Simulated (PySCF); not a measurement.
**Spinor energies of Pu⁵⁹⁺ (plutonium, charge +59)**

Start: [Ar] 3d10 4s2 4p5; 4p1/2 filled at m_j = -1/2, +1/2; 4p3/2 filled at m_j = -1/2, +1/2, +3/2. Calculated with PySCF 2.14 in an even-tempered Gaussian basis (16 s from 10 bohr⁻², ratio 2.8; 14 p from 13 bohr⁻², ratio 2.8; 8 d from 24 bohr⁻², ratio 2.8; 4 f from 58 bohr⁻², ratio 3): generalised Hartree-Fock with the X2C-1e Hamiltonian and a Gaussian nucleus; one run each with spin-orbit coupling (SO) switched off, then screened by Boettger's factors.

| spinor shell | electrons | ε, spin-free (eV) | ε, screened SO (eV) | weight of nominal j (screened SO) | rms radius, screened SO (bohr) |
| --- | --- | --- | --- | --- | --- |
| 1s1/2 | 2 | -126063.1 | -125968.0 | 1.000 | 0.0148 |
| 2s1/2 | 2 | -26746.8 | -26714.4 | 1.000 | 0.0598 |
| 2p1/2 | 2 | -22727.0 | -25888.2 | 1.000 | 0.0500 |
| 3s1/2 | 2 | -9304.7 | -9292.3 | 1.000 | 0.151 |
| 3p1/2 | 2 | -8166.8 | -8929.7 | 1.000 | 0.143 |
| 3p3/2 | 4 | -8166.8 | -7886.7 | 1.000 | 0.161 |
| 3d3/2 | 4 | -7218.5 | -7338.7 | 1.000 | 0.139 |
| 3d5/2 | 6 | -7218.5 | -7128.0 | 1.000 | 0.144 |
| 4s1/2 | 2 | -4404.1 | -4399.8 | 1.000 | 0.316 |
| 4p1/2 | 2 | -3996.5 | -4247.0 | 1.000 | 0.307 |
| 4p3/2 | 3 | -3996.5 | -3903.5 | 1.000 | 0.331 |

Problem. Where does 2p3/2 lie, and what is the 2p spin-orbit splitting (screened SO)?

Solution. At -21615.5 eV, 4272.7 eV above 2p1/2.

```tsv
quantity	spin-free	screened SO
E (hartree)	-26698.73384	-26800.85715
M_J	3/2	3/2
⟨J²⟩	3.750	3.750
⟨L²⟩	2.000	2.206
⟨S²⟩	0.750	0.957
```

Each row is a mean over spinors that exchange with the open shell spreads.

Breit and QED terms are absent; they matter most for the inner s and p1/2 levels.

Densities and radii are taken from the X2C orbitals without a picture-change correction, which distorts them close to the nucleus.

Without spin-orbit coupling the j labels of p, d and f shells carry no meaning; the spin-free column gives the mean over the occupied spinors of each nl shell.

Two timed runs behind this took 9.2 s of wall time each, on one thread of Arm Neoverse N1. The hosts were shared with other jobs, which can slow a run. Work shared with other runs, such as the integrals, isn't counted.
